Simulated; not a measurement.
Species: the americium ion Am57+. Configuration: [Kr] 4d2.

Method: scalar-relativistic Kohn-Sham, PBE, spin-polarised, spherical densities, finite nucleus; open shells are filled with parallel spins first (spin-orbit coupling, left out, can overturn this in heavy ions); Fermi nuclear charge, rms radius 5.9048 fm; computed with a radial shooting solver on a logarithmic mesh with Libxc functionals.

Energy parts (hartree):
| part | energy |
|---|---|
| total | -27814.5618 |
| kinetic | 33585.3913 |
| electron-nucleus | -66084.5341 |
| Hartree | 5053.5175 |
| exchange-correlation | -368.9365 |

Orbitals (lengths in bohr, moments of r in powers of bohr; r(90%) holds 90 % of the orbital's charge):
[
 {"orbital": "1s up", "occ.": "1", "eigenvalue (hartree)": "-4726.300", "r(90%)": "0.0242"},
 {"orbital": "1s down", "occ.": "1", "eigenvalue (hartree)": "-4726.298", "r(90%)": "0.0242"},
 {"orbital": "2s up", "occ.": "1", "eigenvalue (hartree)": "-990.0986", "r(90%)": "0.0853"},
 {"orbital": "2s down", "occ.": "1", "eigenvalue (hartree)": "-989.9771", "r(90%)": "0.0853"},
 {"orbital": "2p up", "occ.": "3", "eigenvalue (hartree)": "-834.6736", "r(90%)": "0.0839"},
 {"orbital": "2p down", "occ.": "3", "eigenvalue (hartree)": "-834.5680", "r(90%)": "0.0839"},
 {"orbital": "3s up", "occ.": "1", "eigenvalue (hartree)": "-335.9570", "r(90%)": "0.204"},
 {"orbital": "3s down", "occ.": "1", "eigenvalue (hartree)": "-335.8941", "r(90%)": "0.204"},
 {"orbital": "3p up", "occ.": "3", "eigenvalue (hartree)": "-292.7289", "r(90%)": "0.214"},
 {"orbital": "3p down", "occ.": "3", "eigenvalue (hartree)": "-292.6579", "r(90%)": "0.214"},
 {"orbital": "3d up", "occ.": "5", "eigenvalue (hartree)": "-258.1556", "r(90%)": "0.200"},
 {"orbital": "3d down", "occ.": "5", "eigenvalue (hartree)": "-258.0497", "r(90%)": "0.200"},
 {"orbital": "4s up", "occ.": "1", "eigenvalue (hartree)": "-157.9626", "r(90%)": "0.395"},
 {"orbital": "4s down", "occ.": "1", "eigenvalue (hartree)": "-157.6341", "r(90%)": "0.395"},
 {"orbital": "4p up", "occ.": "3", "eigenvalue (hartree)": "-142.0792", "r(90%)": "0.418"},
 {"orbital": "4p down", "occ.": "3", "eigenvalue (hartree)": "-141.7564", "r(90%)": "0.419"},
 {"orbital": "4d up", "occ.": "2", "eigenvalue (hartree)": "-128.3246", "r(90%)": "0.423"},
 {"orbital": "4d down", "occ.": "0", "eigenvalue (hartree)": "-128.0016", "r(90%)": "0.423"}
]

The highest occupied level is 4d up at -3491.9 eV. For comparison, the ionisation energy in NIST's Atomic Spectra Database is 3563 eV (theoretical). In exact Kohn-Sham theory the highest level is minus the ionisation energy; the functional's error, spin-orbit coupling or QED terms that a run lacks, the filling of open shells and the uncertainty of a tabulated value can all part the two. Summed over all electrons, <r^2> = 1.366 bohr^2, which gives a Langevin (diamagnetic) susceptibility term of -1.08 x 10^-6 cm^3/mol. The spin density at the nucleus is -99.28 e/bohr^3 (1s -8.61, 2s -87.86, 3s -2.68, 4s -0.12).

The run behind this took 0.2 s of wall time on one thread (processor not recorded).
